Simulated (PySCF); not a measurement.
## `B[C@H]1OC(=C)C[C@@H]1Cl`, C$_{5}$H$_{8}$BClO

Geometry:
```csv
atom,x (Å),y (Å),z (Å)
B1,-1.612,1.889,-0.691
C2,-0.614,0.672,-0.662
O3,0.679,0.961,-0.129
C4,1.244,-0.171,0.384
C5,2.471,-0.195,0.881
C6,0.276,-1.328,0.308
C7,-1.050,-0.611,0.077
Cl8,-2.211,-1.561,-0.869
H9,-1.217,2.966,-0.497
H10,-2.729,1.674,-0.946
H11,-0.478,0.393,-1.728
H12,3.086,0.685,0.884
H13,2.879,-1.098,1.292
H14,0.520,-1.966,-0.546
H15,0.286,-1.935,1.210
H16,-1.538,-0.365,1.023
```

Method: TDDFT PBE0/def2-SVPD circular dichroism and optical rotation, one conformer, gas phase (PySCF 2.14.0). Geometry: GFN2-xTB.

States above about 6.6 eV (minus the energy of the highest occupied orbital) lie near or above the ionisation threshold and depend on the basis.

Question: Draw the ECD and absorption spectra from the lowest 12 states, each a Gaussian of half-width 0.35 eV at 1/e height.

Answer: 
| E (eV) | λ (nm) | Δε (L mol⁻¹ cm⁻¹) | ε (L mol⁻¹ cm⁻¹) |
| --- | --- | --- | --- |
| 3.23 | 384 | -0.07 | 17.6 |
| 3.38 | 367 | -0.20 | 49.9 |
| 3.53 | 352 | -0.40 | 97.8 |
| 3.68 | 337 | -0.54 | 133 |
| 3.83 | 324 | -0.51 | 125 |
| 3.98 | 312 | -0.33 | 81.4 |
| 4.13 | 300 | -0.15 | 36.7 |
| 4.28 | 290 | -0.05 | 11.5 |
| 4.43 | 280 | -0.01 | 2.56 |
| 4.58 | 271 | +0.02 | 1.09 |
| 4.73 | 262 | +0.16 | 4.6 |
| 4.88 | 254 | +0.68 | 20.6 |
| 5.03 | 247 | +2.03 | 67.4 |
| 5.18 | 239 | +4.14 | 167 |
| 5.33 | 233 | +5.68 | 334 |
| 5.48 | 226 | +4.98 | 574 |
| 5.63 | 220 | +2.23 | 911 |
| 5.78 | 215 | -0.73 | 1480 |
| 5.93 | 209 | -3.17 | 2630 |
| 6.08 | 204 | -5.72 | 4550 |
| 6.23 | 199 | -8.18 | 6780 |
| 6.38 | 194 | -9.90 | 8700 |
| 6.53 | 190 | -11.72 | 10300 |
| 6.68 | 186 | -13.88 | 11700 |
| 6.83 | 182 | -13.21 | 12000 |
| 6.98 | 178 | -6.48 | 10500 |

Δε uses R in velocity form, ε uses f in length form. Only the states computed contribute, so the short-wavelength end is incomplete.

The sign of the CD band at 196 nm isn't settled: the length form gives the opposite one.

Run time: the PySCF run behind this (16 atoms in its input) took 91 s on one thread of Arm Neoverse V2, with a peak memory of 0.99 GiB. The host was shared, so the time is rough.
